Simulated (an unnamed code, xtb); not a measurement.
Pulling on the Sn1–H2 bond in H2OSn (SMILES [OH][SnH]) (multiplicity 1 held, fragments rigid). Energies count from the point at 1.803 Å.
Geometry at that point (charge 0, multiplicity 1):
```xyz
4

Sn    -0.18386    -0.15026     0.19526
H     -1.45521     0.01474    -1.07213
O      1.21528     0.79939    -0.86933
H      0.92596     1.10307    -1.73634
```

```
level                                   energy at R = 5.769 Å (kcal/mol)  cost
--------------------------------------  --------------------------------  ----
GFN2-xTB                                                           91.12     -
R-HF/def2-SVP                                                     135.41     -
U-HF/def2-SVP                                                      45.86     -
R-MP2/def2-SVP                                                     87.02     -
U-MP2/def2-SVP                                                     58.67     -
R-SCS-MP2/def2-SVP                                                 78.36     -
U-SCS-MP2/def2-SVP                                                 61.06     -
R-CCSD/def2-SVP                                                    69.28     -
U-CCSD/def2-SVP                                                    61.99     -
R-CCSD(T)/def2-SVP                                                 48.65     -
U-CCSD(T)/def2-SVP                                                 62.13     -
R-CCSDT/def2-SVP                                                   62.75     -
R-CCSDT(Q)/def2-SVP                                                61.91     -
CASSCF(2,2)/def2-SVP                                               57.73     -
SC-NEVPT2 on CASSCF(2,2)/def2-SVP                                  59.20    ×2
FIC-NEVPT4(SD) on CASSCF(2,2)/def2-SVP                             61.27    ×1
FIC-MRCISD on CASSCF(2,2)/def2-SVP                                 61.96     -
FIC-MRCISD+Q on CASSCF(2,2)/def2-SVP                               62.28    ×1
```

The rows run from 45.86 (U-HF/def2-SVP) to 135.41 kcal/mol (R-HF/def2-SVP). In def2-SVP the value moves U-HF 45.86, U-MP2 58.67, U-CCSD 61.99, U-CCSD(T) 62.13, a shift of 16.27 from U-HF to U-CCSD(T). At this stretched bond R-CCSD ends too high (69.28) and R-CCSD(T) too low (48.65), against 62.13 from U-CCSD(T) and 62.28 from FIC-MRCISD+Q: this is a failure of these methods on a closed-shell reference, not the bond's true energy.

R- and RO- levels are restricted; in cc, def2 and unpolarised 6-31G sets they are followed outwards from rest. Unrestricted levels (U-) break spin symmetry where that is lower. Active spaces are followed from a long bond inwards. Curves can end on different states.

Cores are frozen in the correlated methods. Filled d and f shells under p-block atoms count as core.

Doubts at one or more of the structures used: a restricted determinant that unrestricted orbitals would lower (R-HF/def2-SVP, R-MP2/def2-SVP, R-SCS-MP2/def2-SVP, R-CCSD/def2-SVP, R-CCSD(T)/def2-SVP, R-CCSDT/def2-SVP, R-CCSDT(Q)/def2-SVP); a spin-contaminated determinant (U-HF/def2-SVP, U-MP2/def2-SVP, U-SCS-MP2/def2-SVP, U-CCSD/def2-SVP, U-CCSD(T)/def2-SVP); other coupled-cluster roots lie near (R-CCSD/def2-SVP, R-CCSD(T)/def2-SVP, R-CCSDT/def2-SVP, R-CCSDT(Q)/def2-SVP); T1 above 0.05 (R-CCSD/def2-SVP, R-CCSD(T)/def2-SVP, R-CCSDT/def2-SVP, R-CCSDT(Q)/def2-SVP).

The values were computed with the unnamed code with Gaussian orbitals; xtb for the GFN methods. Values without a source in brackets are computed. In def2 rows elements past Kr take small-core potentials, without spin–orbit coupling. The GFN methods have no spin term and hold the electronic entropy of 300 K.

Costs are rough ratios of core time to FIC-NEVPT4(SD) on CASSCF(2,2)/def2-SVP (about 1.7 s over the structures, on one shared machine); a dash marks a level with no comparable run of its own.
